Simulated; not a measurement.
Spin states of [SnCl4]+, started from a rough parent molecule geometry. Each multiplicity (2, 4) was relaxed separately from this start (or a copy with other small noise):

```xyz
5

Cl    -1.8151    -0.8648    -1.1789
Sn     0.0098    -0.0030     0.0389
Cl    -0.3208     2.3033     0.2968
Cl     1.9731    -0.3413    -1.2138
Cl     0.1531    -1.0942     2.0569
```

Charge 1. Energies are electronic, without zero-point terms. Only these multiplicities were tried. The multiplicity alone is fixed; the spatial state is the one that the search reached.

What spin state does PBE0/def2-TZVP with def2 ECPs (unrestricted) prefer here?

Doublet < quartet. The doublet lies lowest; the quartet follows 54.8 kcal/mol above it.

| state | ΔE (kcal/mol) | <S²> | point group | bonding | Hessian |
|---|---|---|---|---|---|
| doublet | 0.0 | 0.76 | C2v | same bonds, four-coordinate with largest angles of 121° and 114°, with a short Cl···Cl contact of 2.72 Å | minimum |
| quartet | 54.8 | 3.76 | C2 | same bonds, four-coordinate with largest angles of 165° and 106°, with a short Cl···Cl contact of 2.68 Å | minimum |

- doublet: distances Sn2–Cl1 2.379 Å, Sn2–Cl3 2.379 Å, Sn2–Cl4 2.236 Å, Sn2–Cl5 2.236 Å; angles at Sn2 70, 114, 114, 114, 114, 121°.
- quartet: distances Sn2–Cl1 2.413 Å, Sn2–Cl3 2.487 Å, Sn2–Cl4 2.487 Å, Sn2–Cl5 2.413 Å; angles at Sn2 66, 66, 104, 104, 106, 165°.

Spin–orbit coupling is left out, which matters for heavy atoms.
